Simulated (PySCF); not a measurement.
Job file and geometry (Å, from PBE0-D3(BJ)/def2-SVP) of an NMR shielding run on PdCp(SMe)(PH3) (C[S][Pd+]1234(<-[PH3])<-[cH]5[cH]->1[cH]->2[cH-]->3[cH]->45, C$_{6}$H$_{11}$PPdS), GIAO PBE0/pcSseg-1 Pd:def2-TZVP NMR shielding, core potentials past Kr, else non-relativistic, gas phase (PySCF 2.14.0, density-fitted response routines); density fitting, a coarse starting grid and PySCF grid level 2 are the driver's defaults:

```
$ OMP_NUM_THREADS=1 python probes_run.py task.json out

{"job": {"kind": "nmr", "xc": "PBE0", "basis": {"default": "pcSseg-1", "Pd": "def2-TZVP"}}, "charge": 0, "multiplicity": 1}
Pd    -0.192954    -0.406126    -0.059352
C      1.179387    -0.343165     1.743389
C      0.404343    -1.534790     1.929059
C     -0.938136    -1.136773     2.030736
C     -0.986428     0.312671     2.015692
C      0.326780     0.798301     1.904824
H      2.259998    -0.312118     1.605959
H      0.783484    -2.554817     1.917256
H     -1.798145    -1.793955     2.155732
H     -1.889254     0.912116     2.128542
H      0.636685     1.841354     1.879726
S      1.307796    -0.417519    -1.830612
C      1.578440     1.353886    -2.114750
H      0.647574     1.876788    -2.385891
H      2.283163     1.448520    -2.955699
H      2.016194     1.845948    -1.234313
P     -1.615069    -0.460389    -1.759105
H     -3.023996    -0.428119    -1.529608
H     -1.572979    -1.574460    -2.630997
H     -1.544464     0.586797    -2.711268
```

Task: Write the output of this run.

Result: 
```
coarse grid: 79176 points
cycle   1  E = -1099.7404180138  dE = -6.114e+00  |g| = 3.457e+00  |ddm| = 6.818e+00
cycle   2  E = -1075.7749291933  dE =  2.397e+01  |g| = 7.306e+00  |ddm| = 2.981e+01
cycle   3  E = -1100.7374024190  dE = -2.496e+01  |g| = 2.216e+00  |ddm| = 2.976e+01
cycle   4  E = -1101.3714743522  dE = -6.341e-01  |g| = 1.614e+00  |ddm| = 3.772e+00
cycle   5  E = -1101.9323351076  dE = -5.609e-01  |g| = 7.988e-01  |ddm| = 2.601e+00
cycle   6  E = -1102.0926780418  dE = -1.603e-01  |g| = 2.058e-01  |ddm| = 9.911e-01
cycle   7  E = -1102.1010313665  dE = -8.353e-03  |g| = 8.192e-02  |ddm| = 2.623e-01
cycle   8  E = -1102.1024036253  dE = -1.372e-03  |g| = 3.421e-02  |ddm| = 1.021e-01
cycle   9  E = -1102.1026583617  dE = -2.547e-04  |g| = 1.274e-02  |ddm| = 4.689e-02
cycle  10  E = -1102.1026962958  dE = -3.793e-05  |g| = 6.478e-03  |ddm| = 1.902e-02
cycle  11  E = -1102.1027057125  dE = -9.417e-06  |g| = 1.202e-03  |ddm| = 8.996e-03
final grid: 164416 points
cycle  12  E = -1102.1027108445  dE =  3.188e-07  |g| = 1.936e-03  |ddm| = 4.971e-03
cycle  13  E = -1102.1027078117  dE =  3.033e-06  |g| = 4.256e-03  |ddm| = 6.355e-03
cycle  14  E = -1102.1027116037  dE = -3.792e-06  |g| = 9.529e-04  |ddm| = 4.182e-03
cycle  15  E = -1102.1027117637  dE = -1.599e-07  |g| = 1.295e-04  |ddm| = 7.392e-04
cycle  16  E = -1102.1027117682  dE = -4.531e-09  |g| = 2.956e-05  |ddm| = 1.850e-04
cycle  17  E = -1102.1027117688  dE = -5.989e-10  |g| = 1.814e-05  |ddm| = 9.291e-05
converged SCF energy = -1102.1027117688

GIAO shielding tensors (ppm)
atom      isotropic    diamagn.    paramagn.     s11        s22        s33       span
  0 Pd         nan         nan         nan        nan        nan        nan        nan
  1 C       78.715     252.929    -174.214     22.839     54.237    159.068    136.229
  2 C       81.848     256.930    -175.082      7.794     72.005    165.746    157.952
  3 C       88.754     258.018    -169.264     23.853     78.190    164.219    140.366
  4 C       86.896     254.583    -167.687     21.667     75.620    163.401    141.735
  5 C       83.425     252.797    -169.373      9.457     75.047    165.770    156.314
  6 H       25.505      32.163      -6.658     21.938     23.388     31.189      9.251
  7 H       25.306      32.381      -7.075     22.079     23.105     30.733      8.653
  8 H       25.926      32.742      -6.815     21.863     23.861     32.055     10.192
  9 H       25.863      32.512      -6.648     21.948     23.786     31.855      9.907
 10 H       25.404      32.205      -6.802     21.984     23.763     30.465      8.481
 11 S      798.124    1057.586    -259.462    441.911    683.044   1269.416    827.505
 12 C      163.225     249.082     -85.857    144.866    156.602    188.206     43.340
 13 H       29.761      31.031      -1.270     23.821     28.173     37.288     13.467
 14 H       29.588      28.199       1.389     22.901     25.553     40.310     17.409
 15 H       29.620      30.864      -1.244     22.836     28.533     37.491     14.655
 16 P      455.913     967.299    -511.386    398.681    421.424    547.633    148.952
 17 H       26.644      27.922      -1.277     20.105     23.025     36.803     16.698
 18 H       26.973      28.117      -1.144     21.643     22.480     36.795     15.152
 19 H       27.491      28.904      -1.413     22.022     24.012     36.440     14.417
```

Task: Turn these shieldings into chemical shifts. Shifts are taken against calculated references (same method and geometry level): 13C (184.41 ppm), 1H (31.27 ppm) against TMS; 33S (495.66 ppm) against CS2; H3PO4 for 31P (310.13 ppm).

Result: Averaging equivalent atoms: C 1/2/3/4/5: 100.5; C 12: 21.2; H 6/7/8/9/10: 5.67; H 17/18/19: 4.23; H 13/14/15: 1.61; S 11: -302; P 16: -145.8 ppm. No reference was computed at this level for Pd. Experimental scales use liquid or dissolved standards, which lie at an offset from isolated H3PO4.

Pd is described by an effective core potential, so it has no shielding of its own here; spin–orbit effects on the atoms bonded to it, which can be large, are absent, and the values of these neighbours are rough.

Size and cost of the density-fitted run: 245 basis functions, 3.4 min wall time on 1 thread of an Intel Xeon, shared host; peak memory 1.5 GiB.
